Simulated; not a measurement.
Hg II, 79 electrons, occupied as [Xe] 4f14 5d9.5 6s1 5f0.5 (fractional occupations, a model configuration). Method: scalar-relativistic Kohn-Sham, LDA (Slater exchange, Perdew-Wang correlation), spin-unpolarised, spherical densities, finite nucleus; Fermi nuclear charge, rms radius 5.4648 fm; computed with a radial shooting solver on a logarithmic mesh with Libxc functionals.

Radial electron density D(r) = 4 pi r^2 rho(r):

r (bohr)  D(r) (e/bohr)
0.002955          46.58
0.003524          56.54
0.004168          66.93
0.00497           78.28
0.00588           88.88
0.007011          98.80
0.008294          106.1
0.00989           110.5
0.0117            111.0
0.01395           108.0
0.01663           103.1
0.01968           99.17
0.02346           99.48
0.02776           106.4
0.0331            120.6
0.03915           136.6
0.04669           148.7
0.05523           149.4
0.06586           138.0
0.07853           123.0
0.0929            117.4
0.1108            125.8
0.131             138.1
0.1563            137.0
0.1848            115.9
0.2204            88.22
0.2607            77.46
0.3109            85.24
0.3707            92.14
0.4386            81.96
0.5229            58.43
0.6186            38.30
0.7377            27.36
0.8726            23.25
1.041             19.62
1.231             14.95
1.468             9.912
1.75              5.951
2.07              3.396
2.469             1.725
2.92             0.8004
3.482            0.3023
4.119            0.1022
4.912           0.03733
5.811           0.03080
6.929           0.04226
8.262           0.05590
9.774           0.06047
11.65           0.04986
13.79           0.02975
16.44           0.01136
19.45          0.002845
23.19         0.0003865

D(r) has 5 maxima, at r = 0.0110, 0.0514, 0.142, 0.368, 9.54 bohr, and minima at 0.0213, 0.0914, 0.261, 5.54 bohr, inside which lie 1.88, 11.00, 30.03, 78.53 electrons.

Timing: the run behind this took 0.19 s on one thread (processor not recorded).
